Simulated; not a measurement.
The numbers below are computed, except where a source is named.
The thorium ion Th54+, configuration [Kr].

Code: a radial shooting solver on a logarithmic mesh with Libxc functionals. Model: Dirac Kohn-Sham, relativistic LDA (MacDonald-Vosko exchange, VWN5 correlation), spin-unpolarised, spherical densities, finite nucleus; Fermi nuclear charge, rms radius 5.7848 fm.

Energy parts (eV):
| part | energy |
|---|---|
| total | -659081.54 |
| kinetic | 805252.57 |
| electron-nucleus | -1579163.13 |
| Hartree | 122025.44 |
| exchange-correlation | -7196.42 |

Orbitals (lengths in bohr, moments of r in powers of bohr; r(max) is where P^2 peaks):
orbital  occ.  eigenvalue (eV)    r(max)
1s1/2       2        -111776.6  0.008504
2s1/2       2        -23130.75   0.05044
2p1/2       2        -22428.58   0.03619
2p3/2       4        -19043.55   0.04481
3s1/2       2        -7888.746    0.1411
3p1/2       2        -7575.411    0.1306
3p3/2       4        -6771.941    0.1473
3d3/2       4        -6280.500    0.1130
3d5/2       6        -6112.355    0.1175
4s1/2       2        -3749.071    0.2986
4p1/2       2        -3609.946    0.2926
4p3/2       4        -3339.714    0.3188

The highest occupied level is 4p3/2 at -3339.7 eV. The electron density at the nucleus is 5.132e+06 e/bohr^3. The density falls to 0.001 e/bohr^3 at r = 0.82 bohr. For comparison, the ionisation energy in NIST's Atomic Spectra Database is 3375 eV (theoretical). In exact Kohn-Sham theory the highest level is minus the ionisation energy, but local and semilocal functionals leave it too shallow, through self-interaction and a potential that decays too fast; potentials with the right tail come closer. Summed over all electrons, <r^2> = 1.342 bohr^2, which gives a Langevin (diamagnetic) susceptibility term of -1.06 x 10^-6 cm^3/mol.

Time and hardware: the calculation behind this took 0.08 s of wall time on one thread (processor not recorded).
